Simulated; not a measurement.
Reactions of `[SiH3][GeH3]`.

Isolated molecules relaxed with PBE0-D4/def2-TZVP; ΔE leaves out vibrations. CBS: MP2 limit from def2 TZ/QZ plus the TZ coupled-cluster correction, frozen cores. This one scheme is used for every species. def2 core potentials past Kr. For Br, Ga, Ge, In outer-core shells are correlated without core-valence functions, which leaves a few kJ/mol of doubt a bond. Scalar relativity is left out up to krypton. One conformer a species, not always the lowest.

(1) Order these by ΔE at CCSD(T)/CBS, lowest first. (Estimate.)
A. `[SiH3][GeH3]` + `[OH][Ga]([Cl])[Cl]` → `[SiH3][O][Ga]([Cl])[Cl]` + GeH₄
B. `[SiH3][GeH3]` + `FCC(F)Br` → `FCC([SiH3])Br` + `[F][GeH3]`
C. `[SiH3][GeH3]` + `C[O][In]([CH3])[F]` → `[CH3][In]([F])[GeH3]` + `CO[SiH3]`
D. `[SiH3][GeH3]` + `F[SiH]1CN1CS` → `[SiH3]CS` + `F[SiH]1C[N]1[GeH3]`
E. `[SiH3][GeH3]` + `CBN` → `CBN[SiH3]` + GeH₄
F. `[SiH3][GeH3]` + `CCBS` → `CCBS[SiH3]` + GeH₄
G. `[SiH3][GeH3]` + `B[CH2][AlH][CH3]` → `B[CH2][AlH][GeH3]` + `C[SiH3]`

Largest T1 diagnostic: 0.016, for `C[O][In]([CH3])[F]`.

Results:

(1) B (-1.20 eV), C (-0.97 eV), A (-0.83 eV), D (-0.51 eV), F (-0.34 eV), E (-0.21 eV), G (-0.09 eV).

Wall-clock times of runs on species here: PBE0-D4/def2-TZVP vibrational analysis (15 runs), 17 s to 4.3 min each. They ran on 2 to 4 threads of various AMD EPYC and Arm Neoverse processors (where recorded). Some shared hosts; development build.
